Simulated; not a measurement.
Values are calculated unless marked as measured or tabulated.
Es3+, configuration [Rn] 5f10.

Level of theory: non-relativistic Kohn-Sham, r2SCAN, spin-unpolarised, spherical densities, point nucleus; meta-GGA in the generalised Kohn-Sham scheme; relativity is left out, which matters for an element this heavy (a radial shooting solver on a logarithmic mesh with Libxc functionals).

Energy parts (hartree):
total: -30548.3923
kinetic: 30542.7186
electron-nucleus: -72390.5438
Hartree: 11790.4746
exchange-correlation: -491.0417

Orbitals (lengths in bohr, moments of r in powers of bohr; r(max) is where P^2 peaks):
orbital  occ.  eigenvalue (hartree)   r(max)       <r^4>
1s          2             -4304.184  0.01014   2.441e-07
2s          2             -759.7750  0.05473  0.00003773
2p          6             -736.7069  0.04234  0.00002330
3s          2             -197.2104   0.1472    0.001185
3p          6             -185.7704   0.1377    0.001021
3d         10             -164.4202   0.1071   0.0006419
4s          2             -52.58863   0.3177     0.02154
4p          6             -47.13861   0.3138     0.02183
4d         10             -36.95770   0.3005     0.02185
4f         14             -22.78883   0.2518     0.02010
5s          2             -12.35032   0.6416      0.3543
5p          6             -10.12877   0.6572      0.4183
5d         10              -6.18858   0.6944      0.6394
6s          2              -2.44376    1.373       9.114
6p          6              -1.81256    1.494       14.11
5f         10              -1.54730   0.8051       2.843

The highest occupied level is 5f at -42.104 eV. The density falls to 0.001 e/bohr^3 at r = 3.38 bohr. Summed over all electrons, <r^2> = 50.91 bohr^2, which gives a Langevin (diamagnetic) susceptibility term of -40.3 x 10^-6 cm^3/mol.

Timing: the calculation behind this took 0.12 s (wall time) on one thread (processor not recorded).
